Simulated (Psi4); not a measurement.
CaF2, singlet, geometry from GFN2-xTB (such geometries of metal compounds can be far from the true shape).

Input for Psi4:
```
memory 2 GB

molecule {
0 1
Ca    0.48463727   -0.07969732   -0.18176975
F    -0.72534756    1.23563849   -0.79918929
F    -0.35162414   -1.05853334    1.20312207
}

set {
  basis 6-31g**
  scf_type pk
  puream true
  d_convergence 1e-8
  dft_radial_points 99
  dft_spherical_points 590
}

energy('b3lyp5')
print_variables()
```

What does this run give for the number of basis functions, dipole moment, nuclear repulsion energy, total energy?


* **number of basis functions**: 50
* **dipole moment**: 7.49 D
* **nuclear repulsion energy**: 114.7209 Eh
* **total energy**: -877.1473 Eh
